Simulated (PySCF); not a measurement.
## MP2, SCS-MP2 and SOS-MP2 from spin components

System: C$_{2}$H$_{4}$NO (SMILES CC([NH-])=O), charge -1, singlet, at a GFN2-xTB geometry. Level: PySCF with MP2/6-311G**. Sums are taken with unrounded values, so a last digit can differ.

The PySCF input:
```python
from pyscf import gto, scf, mp

mol = gto.M(
    atom='''
O     0.44102955    1.19748662    0.47680953
C     0.16163575    0.06201656    0.02088216
N     0.95199448   -0.88773121   -0.38661403
C    -1.33545762   -0.32173137   -0.09676049
H    -1.85084567    0.40012995   -0.73220856
H    -1.43095332   -1.31866720   -0.52101978
H    -1.79883849   -0.29696355    0.89081905
H     1.93137104   -0.59198498   -0.29049862
''',
    basis='6-311g**',
    charge=-1,
    verbose=3,
)

mf = scf.RHF(mol)
mf.kernel()

pt = mp.MP2(mf, frozen=4)
pt.kernel()
print('E(MP2) = %.10f' % pt.e_tot)
```

It gave an SCF energy of -207.421398 Eh, a same-spin correlation energy of -0.172677 Eh and an opposite-spin one of -0.495393 Eh.

Work out the MP2, SCS-MP2 (6/5 and 1/3) and SOS-MP2 (1.3 and 0) correlation and total energies.

MP2: -0.495393 + (-0.172677) = -0.668070 Eh, total -208.089468 Eh, as the program printed. SCS-MP2: 1.2 × (-0.495393) + (-0.172677)/3 = -0.652031 Eh, total -208.073428 Eh. SOS-MP2: 1.3 × (-0.495393) = -0.644011 Eh, total -208.065408 Eh. Opposite spins carry 74 % of the MP2 correlation; same-spin pairs are already kept apart by exchange.
